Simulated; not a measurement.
**Nudged elastic band run: CH₅BN₂**

Input:

```yaml
crystal:
  periodic: [false, false, false]
  atoms:
    - { symbol: B, position_ang: [-0.912434, 0.934479, -0.251158] }
    - { symbol: C, position_ang: [0.280012, 0.235826, -0.176736] }
    - { symbol: "N", position_ang: [1.555178, -0.277132, -0.195274] }
    - { symbol: "N", position_ang: [-0.967212, -0.501596, 0.443506] }
    - { symbol: H, position_ang: [-1.732801, 1.772479, -0.46742] }
    - { symbol: H, position_ang: [2.240396, 0.249795, 0.34307] }
    - { symbol: H, position_ang: [1.924634, -0.485732, -1.121211] }
    - { symbol: H, position_ang: [-1.353357, -1.320043, -0.03399] }
    - { symbol: H, position_ang: [-1.034426, -0.608088, 1.459224] }
basis:
  gaussian: { orbitals: def2-SVP }
hamiltonian:
  xc: b3lyp
neb:
  order_check: false
  images: 7
  f_tol: 0.05
  max_iterations: 60
  final_atoms:
    - { symbol: B, position_ang: [-0.73011412, 1.24158756, -0.4689046] }
    - { symbol: C, position_ang: [-0.0448343, 0.08224072, -0.03219518] }
    - { symbol: "N", position_ang: [1.27188794, -0.271173, -0.42334509] }
    - { symbol: "N", position_ang: [-0.59268539, -0.88043511, 0.85496053] }
    - { symbol: H, position_ang: [-1.3070715, 2.20896172, -0.83553997] }
    - { symbol: H, position_ang: [1.92139211, -0.28782746, 0.36623153] }
    - { symbol: H, position_ang: [1.64705598, 0.28855154, -1.18462039] }
    - { symbol: H, position_ang: [-0.71243805, -1.79508946, 0.41379427] }
    - { symbol: H, position_ang: [-1.45320267, -0.58682852, 1.30962991] }
  initial_path:
    images:
      - { positions_ang: [[-0.912434, 0.934479, -0.251158], [0.280012, 0.235826, -0.176736], [1.555178, -0.277132, -0.195274], [-0.967212, -0.501596, 0.443506], [-1.732801, 1.772479, -0.46742], [2.240396, 0.249795, 0.34307], [1.924634, -0.485732, -1.121211], [-1.353357, -1.320043, -0.03399], [-1.034426, -0.608088, 1.459224]] }
      - { positions_ang: [[-0.85868848, 1.01364645, -0.30138872], [0.19578123, 0.19649374, -0.13388668], [1.48885968, -0.27681763, -0.22104689], [-0.89201278, -0.59810972, 0.54411235], [-1.58769632, 1.90115776, -0.5097928], [2.16754393, 0.23551918, 0.33412328], [1.82602841, -0.39471275, -1.15886605], [-1.15301763, -1.4489669, 0.10028749], [-1.18680803, -0.62822214, 1.34646904]] }
      - { positions_ang: [[-0.80494297, 1.0928139, -0.35161944], [0.11155046, 0.15716147, -0.09103737], [1.42254137, -0.27650325, -0.24681978], [-0.81681355, -0.69462343, 0.6447187], [-1.44259164, 2.02983652, -0.55216561], [2.09469185, 0.22124337, 0.32517656], [1.72742282, -0.3036935, -1.19652111], [-0.95267827, -1.57789079, 0.23456497], [-1.33919007, -0.64835628, 1.23371407]] }
      - { positions_ang: [[-0.75119745, 1.17198135, -0.40185016], [0.0273197, 0.11782921, -0.04818805], [1.35622305, -0.27618888, -0.27259267], [-0.74161433, -0.79113715, 0.74532505], [-1.29748697, 2.15851527, -0.59453841], [2.02183978, 0.20696755, 0.31622984], [1.62881723, -0.21267426, -1.23417616], [-0.7523389, -1.70681469, 0.36884246], [-1.4915721, -0.66849041, 1.12095911]] }
      - { positions_ang: [[-0.69745193, 1.25114881, -0.45208088], [-0.05691107, 0.07849694, -0.00533874], [1.28990474, -0.2758745, -0.29836556], [-0.66641511, -0.88765087, 0.8459314], [-1.15238229, 2.28719403, -0.63691121], [1.9489877, 0.19269173, 0.30728312], [1.53021163, -0.12165501, -1.27183122], [-0.55199954, -1.83573858, 0.50311995], [-1.64395414, -0.68862455, 1.00820414]] }
      - { positions_ang: [[-0.70561748, 1.24875849, -0.45628681], [-0.05389188, 0.07943289, -0.01205285], [1.28540054, -0.27469913, -0.32961045], [-0.64798268, -0.88584693, 0.84818868], [-1.19105459, 2.26763595, -0.6865684], [1.94208881, 0.07256193, 0.32202022], [1.55942272, -0.01910337, -1.25002851], [-0.59210917, -1.8255763, 0.48078853], [-1.59626627, -0.66317554, 1.08356058]] }
      - { positions_ang: [[-0.71378302, 1.24636818, -0.46049274], [-0.05087269, 0.08036883, -0.01876696], [1.28089634, -0.27352375, -0.36085533], [-0.62955025, -0.88404299, 0.85044596], [-1.22972689, 2.24807788, -0.73622559], [1.93518991, -0.04756786, 0.33675733], [1.58863381, 0.08344827, -1.22822581], [-0.6322188, -1.81541402, 0.45845711], [-1.5485784, -0.63772654, 1.15891703]] }
      - { positions_ang: [[-0.72194857, 1.24397787, -0.46469867], [-0.04785349, 0.08130478, -0.02548107], [1.27639214, -0.27234838, -0.39210021], [-0.61111782, -0.88223905, 0.85270324], [-1.26839919, 2.2285198, -0.78588278], [1.92829101, -0.16769766, 0.35149443], [1.6178449, 0.18599991, -1.2064231], [-0.67232842, -1.80525174, 0.43612569], [-1.50089054, -0.61227753, 1.23427347]] }
      - { positions_ang: [[-0.73011412, 1.24158756, -0.4689046], [-0.0448343, 0.08224072, -0.03219518], [1.27188794, -0.271173, -0.42334509], [-0.59268539, -0.88043511, 0.85496053], [-1.3070715, 2.20896172, -0.83553997], [1.92139211, -0.28782746, 0.36623153], [1.64705598, 0.28855154, -1.18462039], [-0.71243805, -1.79508946, 0.41379427], [-1.45320267, -0.58682852, 1.30962991]] }
```

Launched with:

```bash
$ dft run input.yaml --threads 1 --pin off --max-ram 2048MiB --backend cpu --events-out ev --progress --plain --runs-dir out
```

Output, in part (warnings, iteration lines, the closing report on the highest movable image, with atoms numbered from 0):

```
NEB end point (image 0): max|allowed force component| = 8.032e-3 eV/Å (the criterion of neb.relax_end_points is 1.000e-2)
NEB end point (image 8): max|allowed force component| = 1.245e-2 eV/Å (the criterion of neb.relax_end_points is 1.000e-2)
NEB iter   1: max|band force component| = 1.731e1 eV/Å  barrier→ = 3.1352 eV  barrier← = 2.6172 eV  Δτ_max = 0.2000 Å  (235 SCF iters)
NEB iter   2: max|band force component| = 1.532e0 eV/Å  barrier→ = 0.8203 eV  barrier← = 0.3024 eV  Δτ_max = 0.2000 Å  (213 SCF iters)
NEB iter   3: max|band force component| = 7.893e-1 eV/Å  barrier→ = 0.6615 eV  barrier← = 0.1435 eV  Δτ_max = 0.1997 Å  (211 SCF iters)
NEB iter   4: max|band force component| = 8.416e-1 eV/Å  barrier→ = 0.6379 eV  barrier← = 0.1200 eV  Δτ_max = 0.0999 Å  (213 SCF iters)
NEB iter   5: max|band force component| = 6.608e-1 eV/Å  barrier→ = 0.6177 eV  barrier← = 0.0998 eV  Δτ_max = 0.1004 Å  (208 SCF iters)
NEB iter   6: max|band force component| = 6.618e-1 eV/Å  barrier→ = 0.5822 eV  barrier← = 0.0643 eV  Δτ_max = 0.0507 Å  (209 SCF iters)
NEB iter   7: max|band force component| = 5.851e-1 eV/Å  barrier→ = 0.5540 eV  barrier← = 0.0360 eV  Δτ_max = 0.0499 Å  (201 SCF iters)
NEB iter   8: max|band force component| = 7.452e-1 eV/Å  barrier→ = 0.5441 eV  barrier← = 0.0261 eV  Δτ_max = 0.0501 Å  (200 SCF iters)
NEB iter   9: max|band force component| = 7.990e-1 eV/Å  barrier→ = 0.5311 eV  barrier← = 0.0131 eV  Δτ_max = 0.0999 Å  (199 SCF iters)
NEB iter  10: max|band force component| = 8.450e-1 eV/Å  barrier→ = 0.5299 eV  barrier← = 0.0119 eV  Δτ_max = 0.1897 Å  (192 SCF iters)
NEB iter  11: max|band force component| = 8.837e-1 eV/Å  barrier→ = 0.5316 eV  barrier← = 0.0137 eV  Δτ_max = 0.1041 Å  (201 SCF iters)
NEB iter  12: max|band force component| = 3.398e-1 eV/Å  barrier→ = 0.5296 eV  barrier← = 0.0116 eV  CI = image 6  Δτ_max = 0.0341 Å  (195 SCF iters)
NEB iter  13: max|band force component| = 2.318e-1 eV/Å  barrier→ = 0.5311 eV  barrier← = 0.0131 eV  CI = image 6  Δτ_max = 0.0371 Å  (187 SCF iters)
NEB iter  14: max|band force component| = 1.308e-1 eV/Å  barrier→ = 0.5323 eV  barrier← = 0.0144 eV  CI = image 6  Δτ_max = 0.0196 Å  (187 SCF iters)
NEB iter  15: max|band force component| = 7.959e-2 eV/Å  barrier→ = 0.5329 eV  barrier← = 0.0150 eV  CI = image 6  Δτ_max = 0.0146 Å  (188 SCF iters)
NEB iter  16: max|band force component| = 4.950e-2 eV/Å  barrier→ = 0.5330 eV  barrier← = 0.0151 eV  CI = image 6  Δτ_max = 0.0000 Å  (365 SCF iters)
Total energy: -4768.74679740 eV, -175.2482124318 hartree
Atom 0 at    -0.796377     1.151085    -0.489676 Å, force    -0.002796     0.006019     0.000938 eV/Å
Atom 1 at     0.091087     0.130416    -0.113576 Å, force    -0.043856    -0.050781    -0.004154 eV/Å
Atom 2 at     1.396993    -0.272320    -0.426409 Å, force     0.007625     0.005361     0.004399 eV/Å
Atom 3 at    -0.615040    -0.806817     0.727194 Å, force     0.024564     0.021094    -0.000595 eV/Å
Atom 4 at    -1.659509     1.901260    -0.798858 Å, force     0.005087     0.005820     0.003331 eV/Å
Atom 5 at     1.945382    -0.489180     0.407077 Å, force     0.006258    -0.001259     0.002606 eV/Å
Atom 6 at     1.895813     0.383130    -1.022585 Å, force     0.002444     0.004511     0.000116 eV/Å
Atom 7 at    -1.072022    -1.584368     0.250889 Å, force     0.004341     0.006700    -0.003269 eV/Å
Atom 8 at    -1.186336    -0.413218     1.465956 Å, force    -0.003668     0.002536    -0.003372 eV/Å
Dipole moment:    -0.005389    -0.011122     0.137290 e Å
```

The forces met the threshold. A vibrational analysis at the climbing image gives one clearly imaginary mode, 136i cm⁻¹: a first-order saddle point. The orbitals stay closed-shell, which can raise the energy where a bond breaks towards radicals; this wasn't checked here.

Final band (atoms are numbered from 1 in the order of the input):

| image | path coordinate (Å) | energy (eV) | B1–N4 (Å) | dihedral N3–C2–N4–H9 (°) |
| --- | --- | --- | --- | --- |
| 0 | 0.00 | 0.00 | 1.60 | 70 |
| 1 | 0.33 | 0.00 | 1.60 | 76 |
| 2 | 0.67 | 0.01 | 1.61 | 79 |
| 3 | 1.00 | 0.04 | 1.63 | 81 |
| 4 | 1.33 | 0.16 | 1.77 | 88 |
| 5 | 1.67 | 0.44 | 2.06 | 108 |
| 6 | 2.00 | 0.53 | 2.31 | 139 |
| 7 | 2.44 | 0.52 | 2.43 | 157 |
| 8 | 2.88 | 0.52 | 2.50 | 168 |

Time of the run: 4.1 min on 1 thread of Arm Neoverse V2, with other jobs on the host, peak memory 0.15 GiB.
